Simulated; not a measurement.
Isomers of C12H16CuF6O6 (doublet), relaxed with r2SCAN-D4/def2-SVP; total energies from the program at PBE0-D4/def2-TZVP.

```
isomer                            description  energy (Eh)
     A    cis-Cu(MeOH)2(tfac)2 (C12H16CuF6O6)  -3156.73852
     B  trans-Cu(MeOH)2(tfac)2 (C₁₂H₁₆CuF₆O₆)  -3156.74444
```

Single mean-field runs in def2-TZVP are fitted with def2-universal-jkfit.

Problem. Work out the relative energies (1 Eh = 2625.5 kJ/mol) and the Boltzmann populations at 1200 K from electronic energies alone (R = 8.314 J/mol/K).

Solution. ΔE: A 15.5, B 0.0 kJ/mol. RT = 9.98 kJ/mol. Factors exp(−ΔE/RT): A 0.212, B 1; sum 1.212. Populations: A 17.5 %, B 82.5 %. Zero-point energy, vibrational entropy and symmetry numbers are left out and can shift these; an error of 4 kJ/mol changes a ratio by a factor of 1.5. Over the other density-functional and correlated levels in def2 sets, the gap between B and A ranges from -1 to 15 kJ/mol.

Cost: of two timed runs behind this (PBE0-D4/def2-TZVP single point; inputs of 41 atoms), the shorter needed 13 s of wall time and the longer 25 s, on one NVIDIA H100 GPU, with 2 threads of AMD EPYC 7R13. The hosts and some GPUs were shared with other jobs. The program was a development build.
